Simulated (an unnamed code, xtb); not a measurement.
PBE against CCSD(T) for iminoborane, multiplicity 1. Each level is taken at its own relaxed geometries (xtb for GFN1-xTB, GFN2-xTB; the unnamed code for the rest; where no basis is named, def2-TZVP; correlated levels with the program's default frozen cores; DFT functionals carry a dispersion term only where D3 is named; B3LYP without a tag has the VWN-RPA local term).

The structure compared is the lowest at CCSD(T) among those that both levels reach and that pass the checks made (modes over 15 cm⁻¹, clear bonding, no singlet with degenerate open orbitals and, where defined, T1 under 0.022 for singlets or 0.03 for open shells and <S²> within 0.1 of the pure value). Its geometry at CCSD(T):

```xyz
4

B      0.5727     0.0022     0.0674
N     -0.6611    -0.0026    -0.0780
H      1.7372     0.0067     0.2048
H     -1.6487    -0.0063    -0.1942
```
Charge 0, spin multiplicity 1.

```tsv
quantity	GFN1-xTB	GFN2-xTB	BLYP/6-31G*	B3LYP/6-31G*	HF	PBE	r2SCAN0	CCSD(T)	PBE − CCSD(T)
mean B–H bond (Å)	1.146	1.140	1.177	1.172	1.165	1.177	1.167	1.173	+0.004
mean N–B bond (Å)	1.237	1.240	1.249	1.239	1.219	1.243	1.228	1.242	0.000
mean N–H bond (Å)	0.989	0.990	1.002	0.995	0.978	0.999	0.987	0.994	+0.005
highest mode (cm⁻¹)	3742	3716	3781	3888	4085	3784	3944	3846	-62
harmonic zero-point energy (kcal/mol)	15.17	15.49	15.34	15.91	16.89	15.27	16.10	15.53	-0.27
```

The ab initio and DFT runs are restricted. Only some starts were tried; other isomers or loose complexes may lie lower. Modes are matched by rank, not by symmetry. 

CCSD(T) is a level with limits of its own, so these are differences from it and not errors. Differences are taken before rounding.
Bonds are judged by distance (1.2 times the sum of covalent radii, 1.32 for bridging hydrogen, 1.5 where pieces are held stiffly; atoms across a flat four-ring of two O, N, S or halogen bridges, and doubly bridged s-block atoms, are not joined).
